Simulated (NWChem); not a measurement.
Atomisation of CH$_{3}$NO$_{2}$Si

```xyz
8

O      1.9015    -0.0154     0.1834
Si     0.3142     0.3074     0.4421
N     -0.7432     0.8380    -0.8904
C     -1.3624    -0.2631    -0.6524
O     -0.7944    -1.0544     0.3166
H      2.1717    -0.3877    -0.6657
H      0.2376     0.9951     1.7410
H     -2.2877    -0.6394    -1.1175
```
Charge 0, spin multiplicity 1.

Program: NWChem. All single points use one geometry, from B3LYP/def2-SVP, a minimum by its harmonic frequencies. It is one conformer; others weren't searched.

Basis set: def2-TZVP. The atomisation energy is electronic alone: no zero-point, thermal, spin-orbit or counterpoise terms. No value is extrapolated to the basis-set limit. Free atoms are single determinants with multiplicities O 3, Si 3, N 4, C 3, H 2. Correlated methods freeze the same cores in atoms and molecule, 9 orbitals in all.

```csv
method,atomisation energy (kcal/mol),relative cost
HF,523.3,under 3
PBE0,788.6,1
M06-2X,798.8,under 3
r2SCAN,794.5,under 3
MP2,791.2,3
PBE,816.9,under 3
BP86,820.4,under 3
B3LYP,784.7,under 3
```

The values span 297.1 kcal/mol, from HF (lowest) to BP86 (highest). Costs are rough ratios of processor time within this set of runs, SCF included, with PBE0 as 1. Costs are the molecule's.

B3LYP has NWChem's definition, with VWN1-RPA local correlation. The structure started from a generated list of species. No SCF solution was tested for a lower state. Open-shell Hartree-Fock references start from PBE0 orbitals; any time given for them includes that run.
